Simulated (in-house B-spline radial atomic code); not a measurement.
The outermost shell (largest non-relativistic mean radius) with and without relativity; Dirac values are averaged over j. Computed with a B-spline radial code for spherical atoms: non-relativistic Hartree-Fock and Dirac-Hartree-Fock, averages of the configuration (point nuclei without relativity, finite nuclei with it).

```tsv
ion	configuration	outermost shell	radius non-relativistic (bohr)	radius Dirac (bohr)	radius change (%)	level non-relativistic (eV)	level Dirac (eV)	spin-orbit splitting (eV)
V	[Ar] 3d3 4s2	4s	3.6068	3.5785	-0.78238	-6.325	-6.3832	-
Zn	[Ar] 3d10 4s2	4s	2.8977	2.8484	-1.7031	-7.960	-8.1263	-
I	[Kr] 4d10 5s2 5p5	5p	2.5018	2.4782	-0.942	-10.971	-10.959	1.139
Pr	[Xe] 4f3 6s2	6s	5.0466	4.8342	-4.2097	-4.466	-4.6737	-
Nd	[Xe] 4f4 6s2	6s	4.9887	4.7678	-4.427	-4.518	-4.7391	-
Gd	[Xe] 4f7 5d1 6s2	?	?	?	?	?	?	?
Ac	[Rn] 6d1 7s2	?	?	?	?	?	?	?
Md	[Rn] 5f13 7s2	7s	4.8978	4.0807	-16.684	-4.607	-5.6223	-
```

(1) Fill in the row of Gd.

(2) Fill in the row of Ac.

(3) Which member changes most?

Answers

(1) outermost shell: 6s; radius non-relativistic (bohr): 4.554; radius Dirac (bohr): 4.276; radius change (%): -6.1046; level non-relativistic (eV): -5.033; level Dirac (eV): -5.4374.

(2) outermost shell: 7s; radius non-relativistic (bohr): 5.2341; radius Dirac (bohr): 4.6016; radius change (%): -12.084; level non-relativistic (eV): -4.381; level Dirac (eV): -5.1857.

(3) Mendelevium (Md): its 7s shell contracts by 16.7 %.

Cost: 16 timed runs behind this took 0.06 to 3.4 s of wall time each (median 0.74 s), on one thread (processor not recorded).
